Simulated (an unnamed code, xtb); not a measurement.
Species: sum formula HSO3, charge 0, multiplicity 2. SMILES: O=[S](=O)O

Atoms: O1, S2, O3, O4, H5. Bonds: O1-S2, O1-H5, S2-O3, S2-O4.

Optimised bond lengths (Å) and angles (degrees) at several levels: GFN-FF with xtb; GFN1-xTB with xtb; B3LYP-D3(BJ)/def2-TZVP with the unnamed code.

| coordinate | GFN-FF | GFN1-xTB | B3LYP-D3(BJ)/def2-TZVP |
|---|---|---|---|
| O1-S2 | 1.659 | 1.611 | ? |
| O1-H5 | 0.975 | 0.966 | ? |
| S2-O3 | 1.474 | 1.442 | ? |
| S2-O4 | 1.478 | 1.434 | ? |
| S2-O1-H5 | 115.5 | 111.4 | ? |
| O1-S2-O3 | 100.6 | 108.6 | ? |

Task: Complete the blanks.

Result: 
- O1-S2, B3LYP-D3(BJ)/def2-TZVP: 1.629
- O1-H5, B3LYP-D3(BJ)/def2-TZVP: 0.971
- S2-O3, B3LYP-D3(BJ)/def2-TZVP: 1.451
- S2-O4, B3LYP-D3(BJ)/def2-TZVP: 1.442
- S2-O1-H5, B3LYP-D3(BJ)/def2-TZVP: 108.3
- O1-S2-O3, B3LYP-D3(BJ)/def2-TZVP: 108.0
